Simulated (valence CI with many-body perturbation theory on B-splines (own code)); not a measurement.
E1 transitions of Rg¹⁰⁴⁺

Calculated by configuration interaction combined with many-body perturbation theory (CI+MBPT): five valence electrons over a frozen Dirac-Fock core [He], radial functions for each j: 9 s, 9 p, 8 d, 6 f, 3 g, 1 h, with the one-electron correlation potential Σ1, the two-electron term Σ2, the three-electron term Σ3, Breit, model QED; selected CI, second order for the rest (own B-spline code, finite nucleus).

No measured spectrum was set against this ion. As an estimate, large intervals hold to a few tenths of a per cent, small ones and those within an open d or f shell to about a per cent. Among the levels kept, up to 1800 cm⁻¹ of a level comes from second order outside the variational space, and about a tenth of that is noise between levels of different J, which matters for small intervals. The start configuration was taken from a lighter ion of the sequence.

Lines 1 to 50 of 300 in falling wavelength, among levels below 270260 × 10³ cm⁻¹, chosen from the strongest by gf and those to the six lowest levels. Wavelengths and rates use the calculated energies. Electric multipoles are in the length gauge, E1 and E2 with the static RPA response of the core. Weak lines are less certain than strong ones. Lines between different terms over intervals too small for the method are left out, as are lines whose strength nearly cancels. The highest levels of a list are the least certain.

Levels are named by their leading jj configuration (3d3/2^4 stands for four electrons in 3d with j = 3/2), which in mixed levels can hold well under half, so a name can repeat and another be missing. Letters in brackets count levels of one name in rising energy.

| λ vac (nm) | Upper | Lower | A (s⁻¹) | S (a.u.) |
| --- | --- | --- | --- | --- |
| 34.94 | (2s^2 2p1/2^2 5p1/2) J=1/2 | (2s^2 2p1/2^2 5s) J=1/2 | 1.40e+09 | 5.90e-02 |
| 17.22 | (2s^2 2p1/2^2 4p1/2) J=1/2 | (2s^2 2p1/2^2 4s) J=1/2 | 4.35e+09 | 2.19e-02 |
| 8.762 | (2s^2 2p1/2^2 4f7/2) J=7/2 | (2s^2 2p1/2^2 4d5/2) J=5/2 | 2.87e+10 | 7.62e-02 |
| 7.791 | (2s^2 2p1/2 2p3/2 3p1/2) J=5/2 | (2s^2 2p1/2 2p3/2 3s) J=3/2 [b] | 6.09e+09 | 8.52e-03 |
| 7.069 | (2s^2 2p1/2 2p3/2 3p1/2) J=5/2 | (2s^2 2p1/2 2p3/2 3s) J=5/2 | 7.42e+09 | 7.76e-03 |
| 6.537 | (2s^2 2p1/2^2 3p1/2) J=1/2 | (2s^2 2p1/2^2 3s) J=1/2 | 2.08e+10 | 5.73e-03 |
| 6.229 | (2s 2p1/2^2 2p3/2 3p1/2) J=5/2 | (2s 2p1/2^2 2p3/2 3s) J=5/2 | 1.18e+10 | 8.41e-03 |
| 5.982 | (2s 2p1/2^2 2p3/2 3p1/2) J=3/2 [a] | (2s 2p1/2^2 2p3/2 3s) J=5/2 | 2.21e+10 | 9.33e-03 |
| 5.405 | (2s^2 2p1/2^2 4d5/2) J=5/2 | (2s 2p1/2^2 2p3/2 3s) J=3/2 [a] | 1.14e+10 | 5.32e-03 |
| 4.268 | (2s^2 2p1/2 2p3/2 3p1/2) J=3/2 [b] | (2s^2 2p1/2 2p3/2 3s) J=5/2 | 4.29e+10 | 6.58e-03 |
| 4.246 | (2s^2 2p1/2^2 4f5/2) J=5/2 | (2s^2 2p1/2^2 4d3/2) J=3/2 | 2.33e+11 | 5.28e-02 |
| 3.754 | (2s^2 2p1/2^2 4d5/2) J=5/2 | (2s^2 2p1/2^2 4p3/2) J=3/2 | 5.22e+11 | 8.17e-02 |
| 2.032 | (2s 2p1/2^2 2p3/2^2) J=5/2 | (2s^2 2p1/2 2p3/2^2) J=5/2 | 3.95e+10 | 9.83e-04 |
| 1.994 | (2s 2p1/2^2 2p3/2^2) J=5/2 | (2s^2 2p1/2 2p3/2^2) J=3/2 | 4.91e+10 | 1.15e-03 |
| 1.780 | (2s 2p1/2^2 2p3/2^2) J=1/2 | (2s^2 2p1/2 2p3/2^2) J=1/2 | 1.28e+11 | 7.12e-04 |
| 1.771 | (2s 2p1/2^2 2p3/2^2) J=3/2 | (2s^2 2p1/2 2p3/2^2) J=1/2 | 2.91e+06 | 3.19e-08 |
| 1.653 | (2s^2 2p1/2 2p3/2 3d5/2) J=5/2 [a] | (2s^2 2p1/2 2p3/2 3p3/2) J=5/2 [b] | 3.75e+11 | 5.01e-03 |
| 1.642 | (2s^2 2p1/2 2p3/2 3d5/2) J=3/2 | (2s^2 2p1/2 2p3/2 3p3/2) J=3/2 [b] | 5.74e+11 | 5.02e-03 |
| 1.608 | (2s^2 2p1/2 2p3/2 3d5/2) J=5/2 [b] | (2s^2 2p1/2 2p3/2 3p3/2) J=5/2 [b] | 2.71e+11 | 3.34e-03 |
| 1.602 | (2s^2 2p1/2 2p3/2 3d5/2) J=5/2 [b] | (2s^2 2p1/2 2p3/2 3p3/2) J=3/2 [b] | 1.19e+12 | 1.45e-02 |
| 1.597 | (2s^2 2p1/2^2 3d5/2) J=5/2 | (2s^2 2p1/2^2 3p3/2) J=3/2 | 1.69e+12 | 2.04e-02 |
| 1.579 | (2s^2 2p1/2 2p3/2 3d5/2) J=7/2 | (2s^2 2p1/2 2p3/2 3p3/2) J=5/2 [a] | 1.76e+12 | 2.73e-02 |
| 1.573 | (2s^2 2p1/2 2p3/2 3d5/2) J=9/2 | (2s^2 2p1/2 2p3/2 3p3/2) J=7/2 | 1.76e+12 | 3.38e-02 |
| 1.542 | (2s^2 2p1/2 2p3/2 3d5/2) J=5/2 [a] | (2s^2 2p1/2 2p3/2 3p3/2) J=3/2 [a] | 1.20e+12 | 1.31e-02 |
| 1.535 | (2s^2 2p1/2 2p3/2 3d5/2) J=3/2 | (2s^2 2p1/2 2p3/2 3p3/2) J=1/2 [a] | 1.09e+12 | 7.75e-03 |
| 1.524 | (2s 2p1/2^2 2p3/2^2) J=3/2 | (2s^2 2p1/2 2p3/2^2) J=5/2 | 1.62e+11 | 1.13e-03 |
| 1.509 | (2s 2p1/2^2 2p3/2^2) J=1/2 | (2s^2 2p1/2 2p3/2^2) J=3/2 | 9.35e+06 | 3.17e-08 |
| 1.502 | (2s 2p1/2^2 2p3/2^2) J=3/2 | (2s^2 2p1/2 2p3/2^2) J=3/2 | 4.34e+10 | 2.91e-04 |
| 1.492 | (2s^2 2p1/2 2p3/2 3d5/2) J=5/2 [b] | (2s^2 2p1/2 2p3/2 3p3/2) J=5/2 [a] | 3.16e+11 | 3.11e-03 |
| 1.471 | (2p1/2^2 2p3/2^3) J=3/2 | (2s 2p1/2 2p3/2^3) J=5/2 | 2.69e+11 | 1.69e-03 |
| 0.9226 | (2s^2 2p1/2^2 4d3/2) J=3/2 | (2s^2 2p1/2^2 4p1/2) J=1/2 | 2.81e+13 | 4.35e-02 |
| 0.9136 | (2s^2 2p1/2^2 4p3/2) J=3/2 | (2s^2 2p1/2^2 4s) J=1/2 | 2.99e+13 | 4.50e-02 |
| 0.8504 | (2s 2p1/2^2 2p3/2 3s) J=3/2 [a] | (2s^2 2p1/2^2 4s) J=1/2 | 2.25e+12 | 2.74e-03 |
| 0.4361 | (2s^2 2p1/2^2 5s) J=1/2 | (2s 2p1/2^2 2p3/2 3s) J=3/2 [a] | 1.02e+13 | 8.36e-04 |
| 0.4245 | (2s^2 2p1/2^2 5p1/2) J=1/2 | (2s^2 2p1/2^2 4d3/2) J=3/2 | 9.43e+13 | 7.12e-03 |
| 0.4211 | (2s^2 2p1/2^2 5s) J=1/2 | (2s^2 2p1/2^2 4p3/2) J=3/2 | 1.60e+14 | 1.18e-02 |
| 0.3936 | (2s 2p1/2^2 2p3/2 3p3/2) J=5/2 [a] | (2s 2p1/2^2 2p3/2 3s) J=3/2 [b] | 7.53e+12 | 1.36e-03 |
| 0.3919 | (2s 2p1/2^2 2p3/2 3p3/2) J=1/2 [a] | (2s 2p1/2^2 2p3/2 3s) J=3/2 [b] | 1.43e+13 | 8.49e-04 |
| 0.3902 | (2s^2 2p1/2 2p3/2 3d3/2) J=3/2 [a] | (2s^2 2p1/2 2p3/2 3p1/2) J=3/2 [b] | 8.61e+12 | 1.01e-03 |
| 0.3887 | (2s 2p1/2^2 2p3/2 3p3/2) J=1/2 [a] | (2s 2p1/2^2 2p3/2 3s) J=1/2 | 1.04e+13 | 6.02e-04 |
| 0.3869 | (2s^2 2p1/2 2p3/2 3d3/2) J=5/2 [b] | (2s^2 2p1/2 2p3/2 3p1/2) J=3/2 [b] | 5.45e+13 | 9.35e-03 |
| 0.3862 | (2s^2 2p1/2 2p3/2 3d3/2) J=3/2 [b] | (2s^2 2p1/2 2p3/2 3p1/2) J=3/2 [b] | 4.97e+13 | 5.65e-03 |
| 0.3837 | (2s^2 2p1/2 2p3/2 3d3/2) J=1/2 [b] | (2s^2 2p1/2 2p3/2 3p1/2) J=3/2 [b] | 5.69e+13 | 3.17e-03 |
| 0.3803 | (2s 2p1/2^2 2p3/2 3p3/2) J=3/2 [a] | (2s 2p1/2^2 2p3/2 3s) J=3/2 [a] | 9.05e+13 | 9.83e-03 |
| 0.3795 | (2s 2p1/2^2 2p3/2 3d3/2) J=5/2 | (2s 2p1/2^2 2p3/2 3p1/2) J=3/2 [a] | 4.39e+13 | 7.11e-03 |
| 0.3788 | (2s^2 2p1/2^2 3d3/2) J=3/2 | (2s^2 2p1/2^2 3p1/2) J=1/2 | 9.43e+13 | 1.01e-02 |
| 0.3785 | (2s 2p1/2^2 2p3/2 3d3/2) J=5/2 | (2s 2p1/2^2 2p3/2 3p1/2) J=5/2 | 5.04e+13 | 8.10e-03 |
| 0.3785 | (2s 2p1/2^2 2p3/2 3p3/2) J=5/2 [b] | (2s 2p1/2^2 2p3/2 3s) J=3/2 [b] | 1.14e+14 | 1.83e-02 |
| 0.3780 | (2s 2p1/2^2 2p3/2 3d3/2) J=3/2 | (2s 2p1/2^2 2p3/2 3p1/2) J=3/2 [a] | 7.57e+13 | 8.07e-03 |
| 0.3778 | (2s^2 2p1/2 2p3/2 3p3/2) J=1/2 [a] | (2s^2 2p1/2 2p3/2 3s) J=3/2 [b] | 3.30e+13 | 1.76e-03 |

Time and hardware: the calculation behind this took 2.4 min on one thread of Arm Neoverse V2. The host was shared with other jobs, which can slow a run.
